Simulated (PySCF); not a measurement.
**From computed data to an observable: oscillator strength and radiative lifetime**

Al2(mu-NH2)2(H)4 (Al2H8N2), SMILES [NH2][AlH2].[NH2][AlH2] (of the two monomers; the molecule is their bridged dimer), neutral, multiplicity 1.

Geometry optimised at B3LYP-D3(BJ)/def2-SVP. The isomer is the one that the SMILES or the coordinates give; other isomers of the formula were not compared.

PySCF 2.14.0 with TDA-PBE/def2-SVPD puts the first singlet state with f over 0.02 at 5.94 eV (vertical), with the transition dipole (-0.542, 0.000, 0.000) in atomic units.

Find the oscillator strength, the wavelength and the radiative lifetime that this transition would have in vacuum if emission retraced absorption.


|μ|² = 0.2938 au, so |μ| = 1.38 D. ΔE = 5.94/27.211 = 0.2183 hartree. f = (2/3) ΔE |μ|² = 0.043 (the program prints 0.043).
λ = 1239.84/5.94 = 209 nm; ν = 47909 cm⁻¹.
Einstein's coefficient A = 0.6670 ν² f s⁻¹ (ν in cm⁻¹) = 6.5e7 s⁻¹, so τ = 1/A = 15 ns. This state is S5; the lower singlets have f = 0.000, 0.000, 0.000, 0.000. The figure is the radiative limit of this one transition; relaxation, internal conversion, crossing to triplets and a medium change what is measured.
